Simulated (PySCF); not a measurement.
Isomers of C10H12, mass 132.094 u with the commonest isotopes. Level of theory: PBE0-D3(BJ)/def2-SVP geometry optimisation, gas phase in PySCF 2.14.0. One conformer each, none proved a minimum here; rigid rotors.

Task: Order these by radius of gyration √(Σ m r²/M), largest first.
A. `[CH2:1]=[C:2]([CH3:3])[CH2:4][C:5]#[C:6][C@H:7]1[CH2:8][C:9]1=[CH2:10]` with C1–C2–C4–C5 122°
B. `CC1=C[C@@H]2C=C[C@H]1C=C2C`
C. `[CH:1]#[C:2]/[CH:3]=[CH:4]/[C@:5]12[CH2:6][CH2:7][C@H:8]([CH2:9]1)[CH2:10]2` with C3–C4–C5–C6 -119°
D. `[CH2:1]=[CH:2][c:3]1[cH:4][cH:5][cH:6][cH:7][c:8]1[CH2:9][CH3:10]` with C1–C2–C3–C4 -27°, C7–C8–C9–C10 102° (o-ethylstyrene)
E. `[CH2:1]=[CH:2][c:3]1[cH:4][cH:5][c:6]([CH3:7])[c:8]([CH3:9])[cH:10]1` with C1–C2–C3–C4 -2°

Result: A (2.821 Å), C (2.529 Å), E (2.396 Å), D (2.244 Å), B (2.026 Å).

Task: Order these by out-of-plane moment Σ m c² = (Ia + Ib − Ic)/2, smallest first.
A. `[CH2:1]=[CH:2][c:3]1[cH:4][cH:5][c:6]([CH3:7])[c:8]([CH3:9])[cH:10]1` with C1–C2–C3–C4 -2°
B. `[CH:1]#[C:2]/[CH:3]=[CH:4]/[C@:5]12[CH2:6][CH2:7][C@H:8]([CH2:9]1)[CH2:10]2` with C3–C4–C5–C6 -119°
C. `[CH2:1]=[C:2]([CH3:3])[CH2:4][C:5]#[C:6][C@H:7]1[CH2:8][C:9]1=[CH2:10]` with C1–C2–C4–C5 122°
D. `[CH2:1]=[CH:2][c:3]1[cH:4][cH:5][cH:6][cH:7][c:8]1[CH2:9][CH3:10]` with C1–C2–C3–C4 -27°, C7–C8–C9–C10 102°
E. `C1=C([C@H]2C=C[C@@H]1C(=C2)C)C`

Result: A (3.17 u·Å²), D (22.44 u·Å²), B (48.87 u·Å²), C (71.92 u·Å²), E (92.87 u·Å²).

Task: Order these by rotational constant A, largest first.
A. `CC1=C[C@@H]2C=C[C@H]1C=C2C`
B. `[CH2:1]=[CH:2][c:3]1[cH:4][cH:5][cH:6][cH:7][c:8]1[CH2:9][CH3:10]` with C1–C2–C3–C4 -27°, C7–C8–C9–C10 102° (o-ethylstyrene)
C. `[CH2:1]=[C:2]([CH3:3])[CH2:4][C:5]#[C:6][C@H:7]1[CH2:8][C:9]1=[CH2:10]` with C1–C2–C4–C5 122°
D. `[CH:1]#[C:2]/[CH:3]=[CH:4]/[C@:5]12[CH2:6][CH2:7][C@H:8]([CH2:9]1)[CH2:10]2` with C3–C4–C5–C6 -119°

Result: D (4188 MHz), C (2924 MHz), A (2262 MHz), B (1614 MHz).

```csv
SMILES,point group,Ia (u·Å²),Ib (u·Å²),Ic (u·Å²),κ,μa (D),μb (D),μc (D)
C=C(C)CC#C[C@H]1CC1=C,C1,172.86,950.48,979.50,-0.99,0.32,0.35,0.06
C=Cc1ccc(C)c(C)c1,near Cs,172.68,588.80,755.14,-0.83,1.00,0.14,0.00
CC1=C[C@@H]2C=C[C@H]1C=C2C,C2,223.46,411.62,449.35,-0.82,0.00,0.21,0.00
C=Cc1ccccc1CC,C1,313.21,374.22,642.54,0.36,0.23,0.30,0.01
C#C/C=C/[C@]12CC[C@H](C1)C2,C1,120.66,772.87,795.79,-0.99,1.18,0.03,0.12
```

Time and hardware: 5 timed runs behind this (PBE0-D3(BJ)/def2-SVP geometry optimisation; inputs of 22 atoms) took 2.1 to 7.5 min of wall time each (median 2.5 min), on one thread of Arm Neoverse N1 or Intel Xeon Platinum 8375C (where recorded). Some hosts were shared, so the times are rough.
